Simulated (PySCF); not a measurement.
The vertical singlet excitations below were computed for one of the candidates. The calculation used TDDFT CAM-B3LYP/def2-SVPD, vertical, gas phase, core orbitals frozen in the response (PySCF 2.14.0, density-fitted response routines). Geometries: PBE0-D3(BJ)/def2-SVP, one conformer each. Relativistic effects are left out although some hold elements past zinc.

```
state  λ (nm)       f
   S1   177.9  0.0007
   S2   177.3  0.0019
   S3   170.4   0.115
   S4   169.1   0.126
   S5   155.9  0.0007
   S6   155.3   0.078
   S7   150.5  0.0003
   S8   149.6   0.047
   S9   148.4   0.095
  S10   148.0   0.019
```

Question: Which structure fits? All have the formula C5H14GaN.
A. `[GaH2-]1[N+](CC[CH2]1)(C)C`
B. `C[N+](C)([GaH3-])C1CC1`
C. `CC[C@@H]1C[C@H]1[GaH2-][NH3+]`

Answer: B. Its S1, at 6.97 eV, is the highest among the candidates; the nearest of the others has S1 at 6.38 eV. S1 is HOMO→LUMO+1 (61%), HOMO→LUMO+2 (20%). Löwdin shares by element: HOMO (one of a set within 0.03 eV) hydrogen 49% or more, gallium 38%; LUMO gallium 36%, carbon 12% or more, hydrogen 5% or more (atoms not listed hold the other 47%). At the same level the other candidates give, for their lowest levels:
- `C[N+]1(C)CC[CH2][GaH2-]1`: 194 nm (f 0.022); 189 nm (f 0.009); 184 nm (f 0.005); 173 nm (f 0.104); 170 nm (f 0.095); T1 6.03 eV; HOMO -8.11, LUMO 0.93 eV
- `CC[C@@H]1C[C@H]1[GaH2-][NH3+]`: 209 nm (f 0.015); 194 nm (f 0.018); 182 nm (f 0.017); 176 nm (f 0.032); 173 nm (f 0.029); T1 5.79 eV; HOMO -8.05, LUMO 0.35 eV

Shape of the structure used: `[CH3:1][N+:2]([CH3:3])([GaH3-:4])[CH:5]1[CH2:6][CH2:7]1`: C1–N2–C5–C6 83°.
Triplets come from the Tamm–Dancoff approximation.

Timing: 3 timed runs behind this (TDDFT CAM-B3LYP/def2-SVPD; inputs of 21 atoms) took 14 to 26 min of wall time each, on one thread of Arm Neoverse N1 or Intel Xeon at 2.5 GHz (where recorded). Some hosts were shared with other jobs, which can slow a run.
